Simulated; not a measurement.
Species: neutral livermorium. Configuration: [Rn] 5f14 6d10 7s2 7p4 (a chosen configuration; the ground configuration is not known).

Calculated with a radial shooting solver on a logarithmic mesh with Libxc functionals: scalar-relativistic Kohn-Sham, LDA (Slater exchange, Perdew-Wang correlation), spin-polarised, spherical densities, finite nucleus; open shells are filled with parallel spins first (spin-orbit coupling, left out, can overturn this in heavy ions); Fermi nuclear charge, rms radius 6.12 fm (estimated from 0.836 A^(1/3) + 0.57 fm).

Energy parts (hartree):
part                        energy
total                  -51620.5952
kinetic                 70642.2624
electron-nucleus      -139662.3462
Hartree                 18106.2287
exchange-correlation     -706.7401

Orbitals (lengths in bohr, moments of r in powers of bohr):
orbital  occ.  eigenvalue (hartree)       <r>      <r^2>      <r^4>
1s up       1             -7785.047  0.009139  0.0001235  4.928e-08
1s down     1             -7785.046  0.009139  0.0001235  4.928e-08
2s up       1             -1614.416   0.03844   0.001786  5.836e-06
2s down     1             -1614.415   0.03844   0.001786  5.836e-06
2p up       3             -1180.016   0.03967   0.001944  7.703e-06
2p down     3             -1180.015   0.03967   0.001944  7.703e-06
3s up       1             -436.7961    0.1009    0.01173  0.0002101
3s down     1             -436.7957    0.1009    0.01173  0.0002101
3p up       3             -321.5276    0.1118    0.01457  0.0003328
3p down     3             -321.5271    0.1118    0.01457  0.0003328
3d up       5             -256.7215    0.1037    0.01255  0.0002726
3d down     5             -256.7212    0.1037    0.01255  0.0002726
4s up       1             -127.3171    0.2151    0.05231   0.003900
4s down     1             -127.3166    0.2151    0.05231   0.003900
4p up       3             -90.08252    0.2448    0.06807   0.006680
4p down     3             -90.08197    0.2448    0.06807   0.006680
4d up       5             -65.48776    0.2532    0.07359   0.008153
4d down     5             -65.48719    0.2532    0.07359   0.008153
4f up       7             -43.33917    0.2393    0.06586   0.007231
4f down     7             -43.33863    0.2393    0.06586   0.007231
5s up       1             -34.50029    0.4214     0.1986    0.05457
5s down     1             -34.49936    0.4214     0.1986    0.05457
5p up       3             -21.94696    0.4927     0.2724     0.1039
5p down     3             -21.94599    0.4927     0.2724     0.1039
5d up       5             -12.85079    0.5531     0.3461     0.1738
5d down     5             -12.84960    0.5531     0.3461     0.1737
6s up       1              -7.03477    0.8408     0.7864     0.8569
6s down     1              -7.03242    0.8408     0.7864     0.8567
5f up       7              -4.62653    0.6401     0.4733     0.3606
5f down     7              -4.62499    0.6401     0.4732     0.3605
6p up       3              -3.47751     1.049      1.230      2.156
6p down     3              -3.47469     1.049      1.229      2.148
6d up       5              -0.97817     1.409      2.262      8.128
6d down     5              -0.96941     1.402      2.236      7.897
7s up       1              -0.80723     1.962      4.313      27.59
7s down     1              -0.78391     1.948      4.256      26.89
7p up       3              -0.21237     3.013      10.37      175.8
7p down     1              -0.17996     3.062      10.80      197.4

The highest occupied level is 7p down at -4.897 eV. Spin moment in Bohr magnetons: 2. The density falls to 0.001 e/bohr^3 at r = 4.90 bohr. The spin density at the nucleus is -95.80 e/bohr^3 (1s -3.56, 2s 1.46, 3s 0.74, 4s 0.00, 5s 0.11, 6s -1.11, 7s -93.45). Summed over all electrons, <r^2> = 96.47 bohr^2, which gives a Langevin (diamagnetic) susceptibility term of -76.4 x 10^-6 cm^3/mol. The electron density at the nucleus is 5.886e+07 e/bohr^3 (large components only).

Cost: the calculation behind this took 4.6 s of wall time on one thread (processor not recorded).
